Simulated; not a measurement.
Reaction (ligand exchange at a B–O bond): `BOC(=C)N` + `C=C(O)[SiH3]` → `BOC(=C)[SiH3]` + `C=C(N)O`

Program: an electronic-structure code. Geometries: PBE0-D4/def2-TZVP. ΔE: electronic, gas phase. CBS: MP2 limit from def2 TZ/QZ plus the TZ coupled-cluster correction, frozen cores. DFT in def2-TZVPP. B3LYP here is the variant with VWN-RPA as its local correlation; programs differ in this. Each species was taken in one conformer, which may not be the lowest.

```json
{"level": "PBE-D4", "ΔE (kcal/mol)": "-2.9", "difference from CCSD(T)/CBS": "1.2"}
{"level": "B3LYP-D4", "ΔE (kcal/mol)": "-3.5", "difference from CCSD(T)/CBS": "0.6"}
{"level": "ωB97X-V", "ΔE (kcal/mol)": "-4.5", "difference from CCSD(T)/CBS": "-0.4"}
{"level": "ωB97M-V", "ΔE (kcal/mol)": "-4.5", "difference from CCSD(T)/CBS": "-0.4"}
{"level": "B2PLYP", "ΔE (kcal/mol)": "-3.7", "difference from CCSD(T)/CBS": "0.4"}
{"level": "r2SCAN", "ΔE (kcal/mol)": "-3.5", "difference from CCSD(T)/CBS": "0.6"}
{"level": "PBE0", "ΔE (kcal/mol)": "-3.7", "difference from CCSD(T)/CBS": "0.4"}
{"level": "CCSD(T)/def2-TZVPP", "ΔE (kcal/mol)": "-4.1", "difference from CCSD(T)/CBS": "0.0"}
{"level": "HF/def2-QZVPP", "ΔE (kcal/mol)": "-4.9", "difference from CCSD(T)/CBS": "-0.8"}
{"level": "MP2/def2-QZVPP", "ΔE (kcal/mol)": "-4.5", "difference from CCSD(T)/CBS": "-0.4"}
{"level": "CCSD(T)/CBS", "ΔE (kcal/mol)": "-4.1", "difference from CCSD(T)/CBS": "0"}
```

Largest T1 diagnostic among the species: 0.014.

From PBE to PBE0 (25 % exact exchange), in def2-TZVPP and without D4, ΔE moves by −1.0 kcal/mol.

CCSD(T)/CBS has its own doubt, a few kJ/mol and more with outer-core shells, so smaller differences from it don't rank the levels.

Wall times of runs on species here (9 to 12 atoms): PBE-D4/def2-TZVPP single point (4 runs), 2 to 4 s each on 2 to 4 threads; wB97X-V/def2-TZVPP single point (4 runs), 6 to 12 s each on 2 to 4 threads; MP2/def2-QZVPP single point (4 runs), 17 to 30 s each on 2 to 4 threads; PBE0-D4/def2-TZVP vibrational analysis (2 runs), 2.1 to 2.6 min each on 2 threads. They ran on various AMD EPYC and Arm Neoverse processors. The hosts were shared, so the times are rough. The program was a development build.
